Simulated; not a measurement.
# Abstraction of H: SbHF2 + C2H7OSi → SbF2 + C2H8OSi

Species: SbHF2 `[F][SbH][F]`, singlet; C2H7OSi `CC[SiH]O`, doublet; SbF2 `[F][Sb][F]`, doublet; C2H8OSi `CC[SiH2]O`, singlet. A radical takes H: the energy is the difference in strength between the Sb–H bond broken and the Si–H bond made.

Shapes, held fixed at every level: PBE0-D4/def2-TZVP. Flexible molecules stand in one conformer, not always the lowest. Programs: an electronic-structure code. The zero-point and thermal change to 298 K, harmonic and unscaled (PBE0-D4/def2-TZVP), is +4.7 kJ/mol.

```json
{"level": "HF/def2-TZVPP", "kind": "Hartree–Fock", "ΔH(298 K) (kJ/mol)": "-121.8", "less CCSD(T)/def2-TZVPP": "-4.4", "core time (sum over the molecules)": "–"}
{"level": "SPW92/def2-TZVPP", "kind": "LDA", "ΔH(298 K) (kJ/mol)": "-104.5", "less CCSD(T)/def2-TZVPP": "+12.9", "core time (sum over the molecules)": "15 s"}
{"level": "PBE0-D4/def2-TZVPP", "kind": "global hybrid", "ΔH(298 K) (kJ/mol)": "-110.8", "less CCSD(T)/def2-TZVPP": "+6.6", "core time (sum over the molecules)": "34 s"}
{"level": "r2SCAN0-D4/def2-TZVPP", "kind": "global hybrid", "ΔH(298 K) (kJ/mol)": "-113.2", "less CCSD(T)/def2-TZVPP": "+4.2", "core time (sum over the molecules)": "52 s"}
{"level": "wB97X-V/def2-TZVPP", "kind": "range-separated hybrid", "ΔH(298 K) (kJ/mol)": "-120.9", "less CCSD(T)/def2-TZVPP": "-3.5", "core time (sum over the molecules)": "82 s"}
{"level": "B2PLYP/def2-TZVPP", "kind": "double hybrid", "ΔH(298 K) (kJ/mol)": "-120.1", "less CCSD(T)/def2-TZVPP": "-2.7", "core time (sum over the molecules)": "57 s"}
{"level": "CCSD(T)/def2-TZVPP", "kind": "coupled cluster or CI", "ΔH(298 K) (kJ/mol)": "-117.4", "less CCSD(T)/def2-TZVPP": "0.0", "core time (sum over the molecules)": "31 min"}
```

The highest level, CCSD(T)/def2-TZVPP, gives ΔH(298 K) = -117.4 kJ/mol; the levels span -121.8 to -104.5. The column of differences is taken from that level and isn't an error. No measured value is set beside it here. Open shells run unrestricted. For atoms past krypton def2 sets carry core potentials with scalar relativity. Outer-core shells of Sb are correlated in most correlated rows, in sets that cover them unevenly. Core time is wall time times threads, on shared x86 and Arm servers, and rough.

Time and hardware: 28 timed runs behind this (inputs of 3 to 12 atoms) needed 0.9 s to 4.8 min of wall time each (median 3.6 s), on 2 to 4 threads of Intel Xeon Platinum 8581C (where recorded). Among them: PBE0-D4/def2-TZVPP single point (4 runs), 1.3 to 2.6 s each; r2SCAN0-D4/def2-TZVPP single point (4 runs), 1.8 to 4.6 s each; wB97X-V/def2-TZVPP single point (4 runs), 3 to 6 s each; CCSD(T)/def2-TZVPP single point (4 runs), 12 s to 4.8 min each; PBE0-D4/def2-TZVP vibrational analysis (4 runs), 14 to 68 s each. Each time covers all that its run computed. Some hosts were shared, and the program was a development build.
